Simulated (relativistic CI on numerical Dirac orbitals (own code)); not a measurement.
**Line list: Forbidden lines, Rg³⁵⁺**

These numbers are calculated, not measured: Dirac-Coulomb-Breit CI, orbitals from a KLI potential per configuration, QED by a radiative potential, unscaled Slater integrals (own radial code, finite nucleus).

CI space (outside the closed core [Kr] 4d10): 4f¹⁴5s²5p⁶5d⁸, 4f¹⁴5s²5p⁶5d⁷5f, 4f¹⁴5s²5p⁵5d⁹, 4f¹⁴5s²5p⁶5d⁷6s, 4f¹⁴5s²5p⁶5d⁷5g, 4f¹⁴5s²5p⁵5d⁸5f, 4f¹⁴5s5p⁶5d⁹, 4f¹⁴5s²5p⁶5d⁶5f6s, 4f¹⁴5s²5p⁶5d⁷6p, 4f¹⁴5s²5p⁵5d⁸5g, 4f¹⁴5s5p⁶5d⁸5f, 4f¹⁴5s²5p⁶5d⁶6s6p, 4f¹⁴5s²5p⁶5d⁷6d, 4f¹⁴5s²5p⁵5d⁸6s, 4f¹⁴5s²5p⁶5d⁷6f, 4f¹⁴5s²5p⁶5d⁷7p, 4f¹⁴5s5p⁶5d⁷5f6s, 4f¹⁴5s²5p⁵5d⁸6d, 4f¹⁴5s²5p⁶5d⁷7f, 4f¹³5s²5p⁶5d⁹, 4f¹⁴5s²5p⁶5d⁷8p, 4f¹⁴5s²5p⁵5d⁸7s, 4f¹⁴5s5p⁶5d⁸6p, 4f¹⁴5p⁶5d⁹5f, 4f¹⁴5s²5p⁶5d⁶6s², 4f¹⁴5s²5p⁶5d⁵5f6s², 4f¹⁴5s²5p⁶5d⁵5g6s², 4f¹⁴5s²5p⁵5d⁶5f6s², 4f¹⁴5p⁶5d¹⁰, 4f¹⁴5p⁵5d¹⁰5f. Double excitations out of closed p, d and f shells are left out; levels of such configurations are missing from the list, as are those of other unlisted configurations, and high levels can miss mixing partners. These lack a partner that the ground configuration has and come out too high: 4f¹⁴5s²5p⁵5d⁸5g, 4f¹⁴5s²5p⁵5d⁸6s, 4f¹⁴5s²5p⁵5d⁸6d, 4f¹⁴5s²5p⁵5d⁸7s.

| λ vac (nm) | Lower | Upper | Type | A (s⁻¹) | gf | Branching (%) |
| --- | --- | --- | --- | --- | --- | --- |
| 5.0566 | 4f¹⁴5s²5p⁶5d⁸ ³F4 [1] | 4f¹⁴5s²5p⁶5d⁷6s ³F4 [97] | E2 | 1.16e+08 | 4.00e-04 | 74.1 |
| 5.1137 | 4f¹⁴5s²5p⁶5d⁸ ³F4 [1] | 4f¹⁴5s²5p⁶5d⁷6s ⁵F5 [83] | E2 | 2.89e+07 | 1.24e-04 | 96.3 |
| 5.1163 | 4f¹⁴5s²5p⁶5d⁸ ¹D2 [2] | 4f¹⁴5s²5p⁶5d⁷6s ³F4 [97] | E2 | 3.81e+07 | 1.35e-04 | 24.4 |
| 5.1612 | 4f¹⁴5s²5p⁶5d⁸ ³F4 [1] | 4f¹⁴5s²5p⁶5d⁷5f ⁵H°6 [75] | M2 | 2.87e+04 | 1.49e-07 | 8.5 |
| 5.9921 | 4f¹⁴5s²5p⁶5d⁸ ³F4 [1] | 4f¹⁴5s²5p⁶5d⁷5f ³H°6 [24] | M2 | 9.52e+04 | 6.66e-07 | 96.2 |
| 6.0067 | 4f¹⁴5s²5p⁶5d⁸ ¹G4 [7] | 4f¹⁴5s²5p⁶5d⁷5f ¹I°6 [100] | M2 | 7.32e+04 | 5.15e-07 | 31.3 |
| 6.0574 | 4f¹⁴5s²5p⁶5d⁸ ¹G4 [7] | 4f¹⁴5s²5p⁶5d⁷5f ³I°6 [93] | M2 | 1.56e+04 | 1.11e-07 | 12.0 |
| 28.586 | 4f¹⁴5s²5p⁶5d⁷5f ³H°6 [15] | 4f¹⁴5s²5p⁶5d⁷5f ³I°7 [88] | M1 | 2.80e+04 | 5.15e-06 | 8.5 |
| 28.947 | 4f¹⁴5s²5p⁶5d⁷5f ³I°7 [17] | 4f¹⁴5s²5p⁶5d⁷5f ³I°7 [88] | M1 | 2.73e+04 | 5.15e-06 | 8.2 |
| 29.985 | 4f¹⁴5s²5p⁶5d⁸ ³P1 [6] | 4f¹⁴5s²5p⁶5d⁸ ³P0 [9] | M1 | 1.02e+06 | 1.37e-05 | 98.6 |
| 30.138 | 4f¹⁴5s²5p⁶5d⁷5f ⁵G°5 [13] | 4f¹⁴5s²5p⁶5d⁷5f ³H°6 [72] | M1 | 3.24e+04 | 5.73e-06 | 20.3 |
| 31.301 | 4f¹⁴5s²5p⁶5d⁸ ³F4 [1] | 4f¹⁴5s²5p⁶5d⁸ ¹G4 [7] | M1 | 1.42e+05 | 1.88e-05 | 98.7 |
| 31.704 | 4f¹⁴5s²5p⁶5d⁷5f ³H°6 [24] | 4f¹⁴5s²5p⁶5d⁷5f ¹I°6 [100] | M1 | 9.02e+04 | 1.77e-05 | 38.5 |
| 31.855 | 4f¹⁴5s²5p⁶5d⁷5f ³H°6 [24] | 4f¹⁴5s²5p⁶5d⁷5f ³I°7 [99] | M1 | 3.47e+04 | 7.91e-06 | 11.6 |
| 32.139 | 4f¹⁴5s²5p⁶5d⁷5f ³I°7 [17] | 4f¹⁴5s²5p⁶5d⁷5f ³H°6 [72] | M1 | 4.46e+04 | 8.98e-06 | 28.0 |
| 32.290 | 4f¹⁴5s²5p⁶5d⁷5f ⁵I°8 [27] | 4f¹⁴5s²5p⁶5d⁷5f ³I°7 [99] | M1 | 5.97e+04 | 1.40e-05 | 19.9 |
| 32.907 | 4f¹⁴5s²5p⁶5d⁷5f ⁵I°8 [27] | 4f¹⁴5s²5p⁶5d⁷5f ³L°9 [96] | M1 | 2.61e+04 | 8.05e-06 | 85.0 |
| 33.062 | 4f¹⁴5s²5p⁶5d⁷5f ³I°7 [31] | 4f¹⁴5s²5p⁶5d⁷5f ³I°6 [103] | M1 | 1.72e+05 | 3.66e-05 | 46.8 |
| 33.183 | 4f¹⁴5s²5p⁶5d⁸ ³F3 [4] | 4f¹⁴5s²5p⁶5d⁸ ³F2 [8] | M1 | 6.07e+05 | 5.01e-05 | 75.3 |
| 33.715 | 4f¹⁴5s²5p⁶5d⁷5f ³I°7 [31] | 4f¹⁴5s²5p⁶5d⁷5f ³I°7 [99] | M1 | 1.71e+05 | 4.38e-05 | 57.3 |
| 33.919 | 4f¹⁴5s²5p⁶5d⁷5f ⁵G°5 [13] | 4f¹⁴5s²5p⁶5d⁷5f ⁵I°6 [55] | M1 | 2.64e+04 | 5.93e-06 | 5.1 |
| 34.149 | 4f¹⁴5s²5p⁶5d⁷5f ⁵I°8 [27] | 4f¹⁴5s²5p⁶5d⁷5f ⁵I°8 [89] | M1 | 2.76e+05 | 8.20e-05 | 93.3 |
| 34.165 | 4f¹⁴5s²5p⁶5d⁷5f ³I°7 [17] | 4f¹⁴5s²5p⁶5d⁷5f ³L°8 [65] | M1 | 2.19e+04 | 6.52e-06 | 83.0 |
| 34.182 | 4f¹⁴5s²5p⁶5d⁸ ¹D2 [2] | 4f¹⁴5s²5p⁶5d⁸ ³P1 [6] | M1 | 2.41e+05 | 1.27e-05 | 68.4 |
| 34.410 | 4f¹⁴5s²5p⁶5d⁷5f ³H°6 [15] | 4f¹⁴5s²5p⁶5d⁷5f ³K°6 [61] | M1 | 1.72e+05 | 3.96e-05 | 63.9 |
| 34.545 | 4f¹⁴5s²5p⁶5d⁷5f ⁵I°8 [27] | 4f¹⁴5s²5p⁶5d⁷5f ³I°7 [88] | M1 | 2.37e+05 | 6.36e-05 | 71.5 |
| 34.935 | 4f¹⁴5s²5p⁶5d⁷5f ³I°7 [17] | 4f¹⁴5s²5p⁶5d⁷5f ³K°6 [61] | M1 | 6.25e+04 | 1.49e-05 | 23.3 |
| 35.138 | 4f¹⁴5s²5p⁶5d⁷5f ³I°7 [17] | 4f¹⁴5s²5p⁶5d⁷5f ³L°7 [60] | M1 | 2.42e+05 | 6.71e-05 | 94.7 |
| 35.363 | 4f¹⁴5s²5p⁶5d⁷5f ³H°6 [24] | 4f¹⁴5s²5p⁶5d⁷5f ³K°7 [81] | M1 | 2.14e+04 | 6.01e-06 | 6.9 |
| 35.381 | 4f¹⁴5s²5p⁶5d⁸ ¹D2 [2] | 4f¹⁴5s²5p⁶5d⁸ ³P2 [5] | M1 | 2.96e+05 | 2.77e-05 | 98.9 |
| 35.547 | 4f¹⁴5s²5p⁶5d⁸ ³F4 [1] | 4f¹⁴5s²5p⁶5d⁸ ³F3 [4] | M1 | 4.83e+05 | 6.41e-05 | 92.9 |
| 35.696 | 4f¹⁴5s²5p⁶5d⁷5f ³G°5 [33] | 4f¹⁴5s²5p⁶5d⁷5f ³I°6 [103] | M1 | 3.18e+04 | 7.91e-06 | 8.7 |
| 35.900 | 4f¹⁴5s²5p⁶5d⁷5f ⁵I°8 [27] | 4f¹⁴5s²5p⁶5d⁷5f ³K°7 [81] | M1 | 1.76e+05 | 5.10e-05 | 56.8 |
| 35.903 | 4f¹⁴5s²5p⁶5d⁷5f ³H°6 [15] | 4f¹⁴5s²5p⁶5d⁷5f ⁵I°6 [55] | M1 | 8.44e+04 | 2.12e-05 | 16.3 |
| 36.105 | 4f¹⁴5s²5p⁶5d⁸ ³P2 [5] | 4f¹⁴5s²5p⁶5d⁸ ³F2 [8] | M1 | 1.79e+05 | 1.75e-05 | 22.3 |
| 36.475 | 4f¹⁴5s²5p⁶5d⁷5f ³I°7 [17] | 4f¹⁴5s²5p⁶5d⁷5f ⁵I°6 [55] | M1 | 3.72e+05 | 9.66e-05 | 71.9 |
| 37.220 | 4f¹⁴5s²5p⁶5d⁷5f ³H°6 [24] | 4f¹⁴5s²5p⁶5d⁷5f ⁵H°6 [75] | M1 | 1.10e+05 | 2.97e-05 | 32.5 |
| 37.671 | 4f¹⁴5s²5p⁶5d⁷5f ³I°7 [31] | 4f¹⁴5s²5p⁶5d⁷5f ³K°7 [81] | M1 | 8.37e+04 | 2.67e-05 | 27.0 |
| 38.191 | 4f¹⁴5s²5p⁶5d⁷5f ³G°5 [33] | 4f¹⁴5s²5p⁶5d⁷5f ³I°6 [93] | M1 | 3.81e+04 | 1.08e-05 | 29.3 |
| 38.552 | 4f¹⁴5s²5p⁶5d⁷5f ³H°6 [24] | 4f¹⁴5s²5p⁶5d⁷5f ³H°6 [72] | M1 | 2.48e+04 | 7.18e-06 | 15.6 |
| 38.723 | 4f¹⁴5s²5p⁶5d⁸ ¹D2 [2] | 4f¹⁴5s²5p⁶5d⁸ ³F3 [4] | M1 | 3.64e+04 | 5.72e-06 | 7.0 |
| 39.648 | 4f¹⁴5s²5p⁶5d⁷5f ³H°6 [36] | 4f¹⁴5s²5p⁶5d⁷5f ³I°6 [103] | M1 | 1.10e+05 | 3.36e-05 | 29.9 |
| 39.785 | 4f¹⁴5s²5p⁶5d⁷5f ³I°7 [31] | 4f¹⁴5s²5p⁶5d⁷5f ⁵H°6 [75] | M1 | 1.19e+05 | 3.67e-05 | 35.1 |
| 42.785 | 4f¹⁴5s²5p⁶5d⁸ ¹S0 [3] | 4f¹⁴5s²5p⁶5d⁸ ³P1 [6] | M1 | 1.10e+05 | 9.06e-06 | 31.2 |
| 60.962 | 4f¹⁴5s²5p⁶5d⁷5f ³G°5 [41] | 4f¹⁴5s²5p⁶5d⁷5f ⁵H°6 [75] | M1 | 5.15e+04 | 3.73e-05 | 15.2 |

Terms are leading LS components. Brackets give the number of a level in order of energy, since labels repeat. The list gives strong lines, with weight on those to low levels, among the lowest 400 of 8066 levels, so that lines to higher ones, which can be the strongest, are missing. Levels whose partners in the same complex of configurations lie outside the list can be far off, and so can their lines. Rates are taken at the computed energies, electric ones in the length gauge.

At this charge energies of transitions that change n are usually good to better than 1 %, and those within a shell (Δn = 0) to a few per cent. Terms inside the open d or f shell come out 10 to 20 % too wide with unscaled integrals.

LS names give the leading component of a level, which can be under half, so a name can repeat, a term be missing and a line seem to break the LS rules.

Cost: the calculation behind this took 18 s on one thread of Arm Neoverse N1. The host was shared, so the time is rough.
